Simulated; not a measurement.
GeC₆⁺. The state is a doublet with charge 1. Geometry PBE0-D4/def2-SVP, basis def2-TZVP.

| atom | x (Å) | y (Å) | z (Å) |
| --- | --- | --- | --- |
| Ge1 | -1.226 | 3.732 | 0.423 |
| C2 | 0.145 | -0.497 | -0.046 |
| C3 | 0.874 | -1.576 | 0.484 |
| C4 | 0.984 | -2.738 | -0.358 |
| C5 | 0.147 | -1.666 | -0.827 |
| C6 | -0.269 | 0.782 | 0.096 |
| C7 | -0.655 | 1.963 | 0.229 |

| run | HOMO (eV) | LUMO (eV) |
| --- | --- | --- |
| A | -12.57 | -8.62 |
| B | -10.82 | -10.37 |
| C | -11.95 | -9.57 |
| D | -11.07 | -10.17 |

Another isomer (doublet) lies 1.03 eV lower at PBE0-D4/def2-TZVP; other spin states weren't run for this one.

HOMO and LUMO are taken over both spins.

Task: The runs used BHLYP, PBE, PBE0, r2SCAN. Estimate which is which.

Result: A BHLYP (50 % exact exchange); B PBE (0 % exact exchange); C PBE0 (25 % exact exchange); D r2SCAN (0 % exact exchange). Exact exchange lowers occupied and raises empty levels; among semilocal functionals meta-GGAs tend to open the gap a little, and such runs are hard to tell apart. The gap grows from 0.45 eV (PBE) to 3.96 eV (BHLYP).

Cost: 4 timed runs behind this (inputs of 7 atoms) needed 5.5 to 20 s of wall time each, on 4 threads of Arm Neoverse V1. For example: PBE0-D4/def2-TZVP single point, 11 s. Launch command: `dft run in.yaml --threads 4 --pin off --events-out ev --progress --plain --max-ram 4787MiB`. The hosts were shared, and the program was a development build.
